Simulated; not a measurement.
Molecule: HgI₂ (charge 0, singlet). SMILES: [Hg]([I])[I]
Geometry: optimised at B3LYP-D3(BJ)/def2-TZVP.

Wanted: vertical ionisation energy (to the doublet state of charge +1; each state is the SCF solution reached for its spin), in eV. UHF or UKS for open shells. No spin-orbit coupling. Past Kr the def2 sets carry scalar-relativistic core potentials. 

```
level                 program  vertical ionisation energy (eV)
--------------------  -------  -------------------------------
r2SCAN/def2-TZVPD     unnamed                             9.32
B3LYP/def2-TZVPD      unnamed                             9.42
PBE0/def2-TZVPD       unnamed                              [?]
BHLYP/def2-TZVPD      unnamed                             9.70
CAM-B3LYP/def2-TZVPD  unnamed                             9.81
wB97M-V/def2-TZVPD    unnamed                              [?]
```

Problem. Some entries are withheld; supply them.

Solution. 
- PBE0/def2-TZVPD, vertical ionisation energy (eV): 9.50
- wB97M-V/def2-TZVPD, vertical ionisation energy (eV): 9.80
